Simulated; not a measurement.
Pu58+, configuration [Kr].

Calculated with a radial shooting solver on a logarithmic mesh with Libxc functionals: scalar-relativistic Kohn-Sham, exchange-only LDA, spin-polarised, spherical densities, point nucleus.

Energy parts (eV):
total: -730945.59
kinetic: 882310.51
electron-nucleus: -1732399.65
Hartree: 128272.87
exchange: -9129.32

Orbitals (lengths in bohr, moments of r in powers of bohr; <r^-3> diverges for s and p1/2; r(max) is where P^2 peaks):
| orbital | occ. | eigenvalue (eV) | r(max) | <r^-3> | <1/r> | <r> |
|---|---|---|---|---|---|---|
| 1s | 2 | -125655.3 | 0.007802 | - | 128.0 | 0.01321 |
| 2s | 2 | -26383.42 | 0.04667 | - | 30.18 | 0.05539 |
| 2p | 6 | -22325.86 | 0.04015 | 52190 | 24.85 | 0.05194 |
| 3s | 2 | -9048.919 | 0.1315 | - | 11.26 | 0.1413 |
| 3p | 6 | -7918.237 | 0.1344 | 13250 | 9.777 | 0.1452 |
| 3d | 10 | -7009.764 | 0.1095 | 1451 | 9.050 | 0.1316 |
| 4s | 2 | -4311.436 | 0.2783 | - | 5.451 | 0.2818 |
| 4p | 6 | -3892.582 | 0.2928 | 4600 | 4.889 | 0.2954 |

The highest occupied level is 4p at -3892.6 eV. Summed over all electrons, <r^2> = 1.193 bohr^2, which gives a Langevin (diamagnetic) susceptibility term of -0.945 x 10^-6 cm^3/mol.

The run behind this took 0.18 s of wall time on one thread (processor not recorded).
